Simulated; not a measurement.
Atomisation energy: 9 cases among silicon compounds with O, N or halogens, in kcal/mol, species as SMILES. Set-up: dispersion terms only where a functional's name holds one; UHF or UKS for open shells; non-relativistic; spin-orbit terms left out; atomisation electronic, to ground-state atoms; valence correlation only; LANL2DZ with its own core potentials from Na on. CBS marks a two-point X^-3 extrapolation of the correlation energy; Hartree-Fock from the larger set (for Q and 5 zeta extrapolated as (X+1)exp(-9√X)). [CCSD(T)-MP2]/basis is that difference in the basis named. First-principles rows: single points at B3LYP-D3(BJ) geometries.

Coupled cluster is a level with limits of its own, used here on species with T1 under 0.025 (0.045 for open shells) and stable references: (a) RI-MP2/CBS(aug-cc-pV(T+d)Z,aug-cc-pV(Q+d)Z)+[CCSD(T)-MP2]/aug-cc-pV(T+d)Z; (b) CCSD(T)/CBS(aug-cc-pV(T+d)Z,aug-cc-pV(Q+d)Z); (c) CCSD(T)/CBS(cc-pV(T+d)Z,cc-pV(Q+d)Z); (d) CCSD(T)/CBS(cc-pV(Q+d)Z,cc-pV(5+d)Z).

```json
[
 {"species": "O=[Si]=O", "atoms": "3", "coupled cluster": "297.5 (b)", "difference of B3LYP/LANL2DZ": "-82.2", "difference of HF/LANL2DZ": "-237.0", "difference of B3LYP/cc-pVDZ": "-34.6", "difference of wB97M-V/def2-TZVPD": "-4.1", "difference of B2PLYP-D3(BJ)/def2-TZVPD (unnamed code + dftd3)": "-2.2"},
 {"species": "Cl[SiH2][SiH2]Cl", "atoms": "8", "coupled cluster": "567.7 (b)", "difference of B3LYP/LANL2DZ": "-72.2", "difference of HF/LANL2DZ": "-208.5", "difference of B3LYP/cc-pVDZ": "-35.7", "difference of wB97M-V/def2-TZVPD": "-2.8", "difference of B2PLYP-D3(BJ)/def2-TZVPD (unnamed code + dftd3)": "-12.1"},
 {"species": "F[SiH2][SiH3] [fluoro(silyl)silane]", "atoms": "8", "coupled cluster": "592.2 (d)", "difference of B3LYP/LANL2DZ": "-49.1", "difference of HF/LANL2DZ": "-200.1", "difference of B3LYP/cc-pVDZ": "-29.4", "difference of wB97M-V/def2-TZVPD": "-4.1", "difference of B2PLYP-D3(BJ)/def2-TZVPD (unnamed code + dftd3)": "-9.9"},
 {"species": "[SiH2](N)[SiH2]N", "atoms": "12", "coupled cluster": "921.9 (b)", "difference of B3LYP/LANL2DZ": "-55.9", "difference of HF/LANL2DZ": "-346.8", "difference of B3LYP/cc-pVDZ": "-40.3", "difference of wB97M-V/def2-TZVPD": "-0.1", "difference of B2PLYP-D3(BJ)/def2-TZVPD (unnamed code + dftd3)": "-12.3"},
 {"species": "C=C[Si](O)(O)O [ethenyl(trihydroxy)silane]", "atoms": "12", "coupled cluster": "1208.1 (c)", "difference of B3LYP/LANL2DZ": "-121.9", "difference of HF/LANL2DZ": "-471.3", "difference of B3LYP/cc-pVDZ": "-65.5", "difference of wB97M-V/def2-TZVPD": "-4.8", "difference of B2PLYP-D3(BJ)/def2-TZVPD (unnamed code + dftd3)": "-17.8"},
 {"species": "C[Si](C)(F)C", "atoms": "14", "coupled cluster": "1302.1 (c)", "difference of B3LYP/LANL2DZ": "-56.4", "difference of HF/LANL2DZ": "-369.7", "difference of B3LYP/cc-pVDZ": "-44.1", "difference of wB97M-V/def2-TZVPD": "-0.8", "difference of B2PLYP-D3(BJ)/def2-TZVPD (unnamed code + dftd3)": "-14.5"},
 {"species": "C[Si](N)(C)N", "atoms": "15", "coupled cluster": "1328.4 (c)", "difference of B3LYP/LANL2DZ": "-56.7", "difference of HF/LANL2DZ": "-436.7", "difference of B3LYP/cc-pVDZ": "-49.0", "difference of wB97M-V/def2-TZVPD": "3.0", "difference of B2PLYP-D3(BJ)/def2-TZVPD (unnamed code + dftd3)": "-13.7"},
 {"species": "C=C[SiH2]COC", "atoms": "16", "coupled cluster": "1453.5 (c)", "difference of B3LYP/LANL2DZ": "-61.4", "difference of HF/LANL2DZ": "-456.2", "difference of B3LYP/cc-pVDZ": "-35.4", "difference of wB97M-V/def2-TZVPD": "2.0", "difference of B2PLYP-D3(BJ)/def2-TZVPD (unnamed code + dftd3)": "-13.1"},
 {"species": "C[SiH2]N[SiH](C)C [(dimethylsilylamino)silylmethane]", "atoms": "19", "coupled cluster": "1660.6 (a)", "difference of B3LYP/LANL2DZ": "-68.1", "difference of HF/LANL2DZ": "-493.6", "difference of B3LYP/cc-pVDZ": "-61.1", "difference of wB97M-V/def2-TZVPD": "0.0", "difference of B2PLYP-D3(BJ)/def2-TZVPD (unnamed code + dftd3)": "-19.2"}
]
```

```tsv
level	cases	mean signed difference	mean absolute difference	median absolute difference	largest absolute difference
B3LYP/LANL2DZ	9	-69.32	69.32	61.40	121.9
HF/LANL2DZ	9	-357.77	357.77	369.70	493.6
B3LYP/cc-pVDZ	9	-43.90	43.90	40.30	65.5
wB97M-V/def2-TZVPD	9	-1.30	2.41	2.80	4.8
B2PLYP-D3(BJ)/def2-TZVPD (unnamed code + dftd3)	9	-12.76	12.76	13.10	19.2
```

B3LYP/LANL2DZ lies above in 0 of 9 cases and within 2 kcal/mol in 0; mean signed difference -69.32 kcal/mol, mean absolute 69.32 kcal/mol (76.26 over the 5 cases of up to 12 atoms, 60.65 over the larger). These figures hold for the species listed.

How the rows were picked: cases drawn at random among the computed members of the class with clean coupled-cluster diagnostics. The batch they came from held 38 cases of this property in the class: 0 with a tabulated value, 37 with clean coupled cluster alone, 1 with neither, which enter no statistics. The levels are drawn from those run on every case listed, the commonest habits more often. No case is left out for the size of its miss. Left out are saddle points of the reference geometry, anions that the best level run finds unbound, excited spin states, species near biochemistry, 298 K rows of species without real B3LYP wavenumbers, cases with under five habitual levels, runs that failed or that the program found above a lower state of the same kind, table entries that another table contradicts, and a share of species set aside by lot.
